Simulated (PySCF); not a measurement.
# Assignment exercise: C$_{5}$H$_{9}$ClSi

Bonds (- single, = double, # triple, : aromatic): Cl1-Si2, Si2-C3, C3-C4, C4=C5, C5-C6, C6-C7, C7-Si2. Si2 carries H8; C3 carries H9, H10; C4 carries H11; C5 carries H12; C6 carries H13, H14; C7 carries H15, H16. Stereochemistry as in Cl[Si@@H]1CC=CCC1. H9, H14, H15 are cis to Cl1 on the ring; H10, H13, H16 are trans to Cl1 on the ring.

Method: GFN2-xTB structure, NMR shieldings at PBE0/pcSseg-1/GIAO, in PySCF 2.14.0 with density-fitted response routines (non-relativistic Hamiltonian, no solvent, one computed conformer).

δ = σ(ref) − σ, references computed at the same level: TMS for 13C, 1H.

Task: Assign these signals to the numbered atoms. 13C{1H} NMR (computed): δ 137.0, 133.2, 27.0, 19.6, 15.4.

Result: 
137.0 → C5, alkene CH: the olefinic region
133.2 → C4, alkene CH
27.0 → C6, allylic sp3 CH2: a saturated carbon with 2 carbon neighbours and no heteroatom attached
19.6 → C3, allylic sp3 CH2 bonded to Si
15.4 → C7, sp3 CH2 bonded to Si

Task: Assign these signals to the numbered atoms. 1H NMR (400 MHz, computed): δ 6.03 (m, 1H), 5.98 (m, 1H), 5.31 (m, 1H), 2.57 (m, 1H), 2.33 (m, 1H), 1.90 (m, 1H), 1.68 (m, 1H), 1.23 (m, 1H), 1.13 (m, 1H).

Result: 
6.03 → H11, hydrogen on an alkene CH: a vinylic proton, deshielded by the sp2 carbon and the C=C anisotropy
5.98 → H12, hydrogen on an alkene CH
5.31 → H8, hydrogen on a silicon bonded to 2 C, Cl, in a 6-membered ring
2.57 → H14, hydrogen on an allylic sp3 CH2: allylic position
2.33 → H13, hydrogen on an allylic sp3 CH2
1.90 → H10, hydrogen on an allylic sp3 CH2 bonded to Si: allylic position
1.68 → H9, hydrogen on an allylic sp3 CH2 bonded to Si
1.23 → H16, hydrogen on an sp3 CH2 bonded to Si
1.13 → H15, hydrogen on an sp3 CH2 bonded to Si

H11 and H12; H16 and H15 lie closer than the usual error of such a calculation, so a measured spectrum could show them in the other order.

Shifts are as computed. Against solution values, carbons near 30 ppm lie about +3 ppm off and those near 130 ppm about +5 ppm. Of 1211 compounds with measured shifts, 218 miss one by over three times the rms of a fit or turn the order of signals round; such compounds aren't used in these exercises. Multiplicities follow the n + 1 count of equivalent neighbours, as no J values were calculated; m marks all less simple cases, F and P coupling included.

Time and hardware: the PBE0/pcSseg-1 NMR shielding run behind this (16 atoms in its input) took 28 s (wall time) on one thread of Arm Neoverse V1, with a peak memory of 0.82 GiB. The host was shared with other jobs.
